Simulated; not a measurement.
Program: an electronic-structure code. Geometries: PBE0-D4/def2-TZVP. ΔE: electronic, gas phase. CBS: MP2 limit from def2 TZ/QZ plus the TZ coupled-cluster correction, frozen cores. This one scheme is used for every species. Functionals use def2-TZVPP. One conformer a species, not always the lowest.

Consider the ligand exchange at a B–C bond: `CCBCF` + NH₃ → `NBCF` + `CC`.

```
species  revPBE-D4 energy (Eh)
`CCBCF`             -243.85199
    NH₃              -56.56949
 `NBCF`             -220.63373
   `CC`              -79.84195
```

Q: Work out ΔE.

A: ΔE = (-220.63373) + (-79.84195) − (-243.85199) − (-56.56949) = -0.05420 Eh = -142.3 kJ/mol. CCSD(T)/CBS gives -143.8 kJ/mol.

Q: What do rigid-rotor, harmonic-oscillator terms from PBE0-D4/def2-TZVP frequencies (298.15 K, 1 bar) make of the CCSD(T)/CBS value? (Estimate.)

A: the program gave: ΔZPE = +10.6 kJ/mol, ΔH = -137.1 kJ/mol, ΔS = -18 J/(mol·K), ΔG = -131.7 kJ/mol. Modes under 50 cm⁻¹ make the entropy rough.

Largest T1 diagnostic among the species: 0.012.

Leaving LDA and LC-ωPBE aside and taking each functional with its dispersion term where it has one, the values, not all of them listed here, spread over 9.1 kJ/mol, from CAM-B3LYP-D4 to B97M-V. LDA lies −4.4 kJ/mol from PBE without D4. The D4 term adds +3.0 kJ/mol with B3LYP and +1.9 kJ/mol with PBE0; it sums over pairs of atoms, weighted by their polarisabilities, and B3LYP, whose exchange is more repulsive, gets the larger term.

B3LYP here is the variant with VWN-RPA as its local correlation; programs differ in this.

Wall times of runs on species here (4 to 13 atoms): revPBE-D4/def2-TZVPP single point (4 runs), 0.56 to 2.2 s each; CAM-B3LYP-D4/def2-TZVPP single point (4 runs), 0.56 to 3.3 s each; B97M-V/def2-TZVPP single point (4 runs), 1.2 to 9 s each; PBE0-D4/def2-TZVP vibrational analysis (4 runs), 7.5 s to 2.9 min each. They ran on 2 to 4 threads of various AMD EPYC and Arm Neoverse processors (where recorded). Some hosts were shared, so the times are rough. The program was a development build.
